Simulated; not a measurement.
All-electron atom: Nb I in [Kr] 4d4 5s1 (the NIST ground configuration). All-electron calculation, scalar-relativistic Kohn-Sham, PW91, spin-polarised, spherical densities, point nucleus; open shells are filled with parallel spins first (spin-orbit coupling, left out, can overturn this in heavy ions). Program: a radial shooting solver on a logarithmic mesh with Libxc functionals.

Unscreened Slater integrals over Kohn-Sham orbitals (eV). They are taken over the spin-up orbitals.

integral,value
"F0(4d,4d)",11.517
"F2(4d,4d)",5.4946
"F4(4d,4d)",3.4985
"F0(4d,5s)",8.0586
"G2(4d,5s)",2.1206
"F0(4d,4p)",14.013
"F2(4d,4p)",6.3052
"G1(4d,4p)",7.5582
"G3(4d,4p)",4.5422
"F0(4d,4s)",14.455
"G2(4d,4s)",5.1451
"F0(5s,5s)",6.8299
"F0(5s,4p)",8.6928
"G1(5s,4p)",0.55495
"F0(5s,4s)",8.7826
"G0(5s,4s)",0.34231
"F0(4p,4p)",18.737
"F2(4p,4p)",9.8185
"F0(4p,4s)",19.787
"G1(4p,4s)",13.351
"F0(4s,4s)",21.055

Derived for the open shells (J is the average intra-shell exchange parameter used in DFT+U). 4d: Racah B = F2/49 - 5 F4/441 = 0.07247 eV, C = 35 F4/441 = 0.2777 eV, C/B = 3.83, F4/F2 = 0.637, J = (F2 + F4)/14 = 0.6424 eV.

Time and hardware: the run behind this took 0.21 s of wall time on one thread (processor not recorded).
